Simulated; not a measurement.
Values are calculated unless marked as measured or tabulated.
Th LI, configuration [Kr] 4d4 (the NIST ground configuration).

Level of theory: scalar-relativistic Kohn-Sham, PW91, spin-polarised, spherical densities, finite nucleus; open shells are filled with parallel spins first (spin-orbit coupling, left out, can overturn this in heavy ions); Fermi nuclear charge, rms radius 5.7848 fm (a radial shooting solver on a logarithmic mesh with Libxc functionals).

Energy parts (Ry):
| part | energy |
|---|---|
| total | -49285.4786 |
| kinetic | 57954.8972 |
| electron-nucleus | -116443.4628 |
| Hartree | 9906.2671 |
| exchange-correlation | -703.1802 |

Orbitals (lengths in bohr, moments of r in powers of bohr; <r^-3> diverges for s and p1/2; r(90%) holds 90 % of the orbital's charge):
| orbital | occ. | eigenvalue (Ry) | r(90%) | <r^4> | <r> | <r^-3> |
|---|---|---|---|---|---|---|
| 1s up | 1 | -8265.904 | 0.0261 | 2.202e-07 | 0.01410 | - |
| 1s down | 1 | -8265.895 | 0.0261 | 2.202e-07 | 0.01410 | - |
| 2s up | 1 | -1685.333 | 0.0924 | 0.00003038 | 0.05921 | - |
| 2s down | 1 | -1684.900 | 0.0924 | 0.00003038 | 0.05920 | - |
| 2p up | 3 | -1441.913 | 0.0896 | 0.00002703 | 0.05483 | 43320 |
| 2p down | 3 | -1441.542 | 0.0896 | 0.00002702 | 0.05482 | 43340 |
| 3s up | 1 | -556.8391 | 0.222 | 0.001025 | 0.1513 | - |
| 3s down | 1 | -556.6117 | 0.222 | 0.001023 | 0.1512 | - |
| 3p up | 3 | -488.4021 | 0.230 | 0.001181 | 0.1544 | 10710 |
| 3p down | 3 | -488.1493 | 0.230 | 0.001177 | 0.1543 | 10720 |
| 3d up | 5 | -428.4854 | 0.215 | 0.0008852 | 0.1398 | 1217 |
| 3d down | 5 | -428.1137 | 0.215 | 0.0008831 | 0.1398 | 1217 |
| 4s up | 1 | -255.3147 | 0.433 | 0.01534 | 0.3056 | - |
| 4s down | 1 | -254.2326 | 0.433 | 0.01537 | 0.3057 | - |
| 4p up | 3 | -230.3132 | 0.456 | 0.01877 | 0.3195 | 3538 |
| 4p down | 3 | -229.2508 | 0.456 | 0.01885 | 0.3197 | 3530 |
| 4d up | 4 | -206.5636 | 0.462 | 0.01934 | 0.3175 | 394.7 |
| 4d down | 0 | -205.5000 | 0.462 | 0.01944 | 0.3178 | 394.4 |

The highest occupied level is 4d up at -2810.4 eV. The electron density at the nucleus is 5.729e+06 e/bohr^3 (large components only). Spin moment in Bohr magnetons: 4. The density falls to 0.001 e/bohr^3 at r = 0.87 bohr.

Time and hardware: the run behind this took 0.25 s (wall time) on one thread (processor not recorded).
